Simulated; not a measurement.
The numbers below are computed, except where a source is named.
Ra26+, 62 electrons, occupied as [Kr] 4d10 4f14 5s1 7f1 (not the ground configuration).

Code: a radial shooting solver on a logarithmic mesh with Libxc functionals. Model: scalar-relativistic Kohn-Sham, r2SCAN, spin-polarised, spherical densities, finite nucleus; open shells are filled with parallel spins first (spin-orbit coupling, left out, can overturn this in heavy ions); meta-GGA in the generalised Kohn-Sham scheme; Fermi nuclear charge, rms radius 5.7211 fm.

Energy parts (Ry):
| part | energy |
|---|---|
| total | -49322.8961 |
| kinetic | 57040.9460 |
| electron-nucleus | -120782.9398 |
| Hartree | 15238.7704 |
| exchange-correlation | -819.6727 |

Orbitals (lengths in bohr, moments of r in powers of bohr; r(max) is where P^2 peaks):
1s up: occ. 1; eigenvalue (Ry) -7715.292; r(max) 0.008783
1s down: occ. 1; eigenvalue (Ry) -7715.264; r(max) 0.008783
2s up: occ. 1; eigenvalue (Ry) -1463.274; r(max) 0.05163
2s down: occ. 1; eigenvalue (Ry) -1463.258; r(max) 0.05163
2p up: occ. 3; eigenvalue (Ry) -1241.624; r(max) 0.04362
2p down: occ. 3; eigenvalue (Ry) -1241.608; r(max) 0.04362
3s up: occ. 1; eigenvalue (Ry) -402.1191; r(max) 0.1457
3s down: occ. 1; eigenvalue (Ry) -402.0920; r(max) 0.1457
3p up: occ. 3; eigenvalue (Ry) -339.5515; r(max) 0.1473
3p down: occ. 3; eigenvalue (Ry) -339.5236; r(max) 0.1473
3d up: occ. 5; eigenvalue (Ry) -281.4390; r(max) 0.1203
3d down: occ. 5; eigenvalue (Ry) -281.4116; r(max) 0.1203
4s up: occ. 1; eigenvalue (Ry) -136.3073; r(max) 0.3247
4s down: occ. 1; eigenvalue (Ry) -136.2548; r(max) 0.3248
4p up: occ. 3; eigenvalue (Ry) -115.5706; r(max) 0.3443
4p down: occ. 3; eigenvalue (Ry) -115.5139; r(max) 0.3443
4d up: occ. 5; eigenvalue (Ry) -93.32217; r(max) 0.3472
4d down: occ. 5; eigenvalue (Ry) -93.25163; r(max) 0.3472
4f up: occ. 7; eigenvalue (Ry) -69.37747; r(max) 0.3034
4f down: occ. 7; eigenvalue (Ry) -69.29675; r(max) 0.3033
5s up: occ. 1; eigenvalue (Ry) -62.60594; r(max) 0.6538
5s down: occ. 0; eigenvalue (Ry) -62.20684; r(max) 0.6529
7f up: occ. 1; eigenvalue (Ry) -17.44112; r(max) 2.271

The highest occupied level is 7f up at -237.30 eV. The configuration is held as typed, so some empty levels lie below it. The density falls to 0.001 e/bohr^3 at r = 3.17 bohr.

Run time: the run behind this needed 0.23 s of wall time on one thread (processor not recorded).
